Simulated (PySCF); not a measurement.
**Yb(II) with different ligands**

Computed with PySCF 2.14.0, PBE0, def2-SVP on the ligands, density fitting, scalar-relativistic core potentials, no spin-orbit coupling, vacuum. The metal has lcecp-0-SVP with ECP60. Each complex is relaxed within the symmetry of a template of the same shape. Distances are means of the shortest metal–ligand contacts, charges and spins Mulliken's; removal energies are rigid, with the ligand's formal charge and no counterpoise, so too large; for an anion taken off a cation in vacuum most of it is the attraction of opposite charges, and multiply charged cations can part far more cheaply with an electron moved from ligand to metal. lcecp potentials hold a fixed number of 4f electrons in the core, out of states, spins and gaps. Ligands: NC cyanide bound by N.

```json
{"complex": "[Yb(NH2)3]−", "point group": "D3h", "M–first ligand (Å)": "2.377", "charge on M (e)": "0.44", "removal of one first-named ligand (eV)": "4.39", "strongest infrared band, degenerate modes summed (cm⁻¹)": "–", "unstable modes (below −25 cm⁻¹)": "3"}
{"complex": "[Yb(CH3)3]−", "point group": "C3", "M–first ligand (Å)": "2.628", "charge on M (e)": "0.60", "removal of one first-named ligand (eV)": "3.75", "strongest infrared band, degenerate modes summed (cm⁻¹)": "–", "unstable modes (below −25 cm⁻¹)": "3 (soft)"}
{"complex": "[Yb(NC)3]−", "point group": "D3h", "M–first ligand (Å)": "2.386", "charge on M (e)": "0.85", "removal of one first-named ligand (eV)": "3.90", "strongest infrared band, degenerate modes summed (cm⁻¹)": "2184", "unstable modes (below −25 cm⁻¹)": "0"}
{"complex": "[Yb(CN)3]−", "point group": "D3h", "M–first ligand (Å)": "2.544", "charge on M (e)": "0.75", "removal of one first-named ligand (eV)": "3.77", "strongest infrared band, degenerate modes summed (cm⁻¹)": "269", "unstable modes (below −25 cm⁻¹)": "0"}
{"complex": "[Yb(SH)3]−", "point group": "C3h", "M–first ligand (Å)": "2.779", "charge on M (e)": "0.34", "removal of one first-named ligand (eV)": "3.93", "strongest infrared band, degenerate modes summed (cm⁻¹)": "234", "unstable modes (below −25 cm⁻¹)": "0"}
```

**Question.** What does the calculation give for [Yb(OH)3]−?

**Answer.** point group: D3h, M–first ligand (Å): 2.195, charge on M (e): 0.54, removal of one first-named ligand (eV): 4.94, strongest infrared band, degenerate modes summed (cm⁻¹): 196, unstable modes (below −25 cm⁻¹): 0.
```xyz
7

Yb    0.0000    0.0000    0.1428
O     2.1951    0.0000    0.1445
H     3.1524    0.0000    0.1469
O    -1.0976    1.9011    0.1445
H    -1.5762    2.7300    0.1469
O    -1.0976   -1.9010    0.1445
H    -1.5762   -2.7300    0.1469
```

Members with unstable modes aren't minima as they stand: saddle points kept by symmetry or, where the modes are soft, flat surfaces and noise. Moved off a saddle point of the template and relaxed again: [Yb(CH3)3]−, [Yb(SH)3]−. One start shape was tried for each, so a minimum needn't be the lowest isomer.

Time and hardware: 24 timed runs behind this (inputs of 7 to 13 atoms) took 0.7 s to 4.2 min of wall time each (median 22 s), on 2 threads of various Arm Neoverse and Intel Xeon processors. The hosts were shared with other jobs.
